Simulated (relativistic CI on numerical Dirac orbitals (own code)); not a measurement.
## Hs32+: q coefficients and field-shift factors

These numbers are calculated, not measured: Dirac-Coulomb-Breit CI, KLI orbitals optimised for each configuration, derivatives by finite differences, unscaled Slater integrals, QED left out (own radial code, finite nucleus).

Configurations in the expansion (outside the closed core [Kr] 4d10 4f14): 5s²5p⁶5d⁸, 5s²5p⁶5d⁷5f, 5s²5p⁵5d⁹, 5s²5p⁴5d¹⁰, 5s²5p⁶5d⁷6s, 5s5p⁶5d⁹, 5s²5p⁶5d⁷6p, 5s²5p⁶5d⁶6s². Levels of other configurations are missing.

With x = (α/α₀)² − 1 an excitation energy changes as ω = ω₀ + qx; K = 2q/ω₀ is the relative enhancement. Terms are leading LS components, so labels can repeat. The field-shift factor is F = δν/δ⟨r²⟩ for the transition from the lowest level.

Lowest level 5s²5p⁶5d⁸ ³F4.

```csv
Level,ω₀ (cm⁻¹),q (cm⁻¹),K,F (GHz/fm²)
5s²5p⁶5d⁸ ¹D2,19702,-819.2,-0.0832,2.43
5s²5p⁶5d⁸ ¹S0,67746,2604,0.0769,7.9
5s²5p⁶5d⁸ ³F3,231349,241400,2.09,74.1
5s²5p⁶5d⁸ ³P2,254204,242400,1.91,76.7
5s²5p⁶5d⁸ ³P1,264438,242200,1.83,79.7
5s²5p⁶5d⁸ ¹G4,270254,239600,1.77,78
5s²5p⁶5d⁸ ³F2,481374,484100,2.01,148
5s²5p⁶5d⁸ ³P0,540584,484700,1.79,152
5s²5p⁵5d⁹ ³D°3,1456802,107800,0.148,217
5s²5p⁵5d⁹ ³F°4,1459656,73910,0.101,212
5s²5p⁵5d⁹ ¹D°2,1460292,195300,0.267,233
5s²5p⁶5d⁷5f ⁵G°5,1470062,-1033,-0.00141,203
5s²5p⁵5d⁹ ³F°4,1473810,209200,0.284,236
```

At this charge energies of transitions that change n are usually good to better than 1 %, and those within a shell (Δn = 0) to a few per cent. Terms inside the open d or f shell come out 10 to 20 % too wide with unscaled integrals.
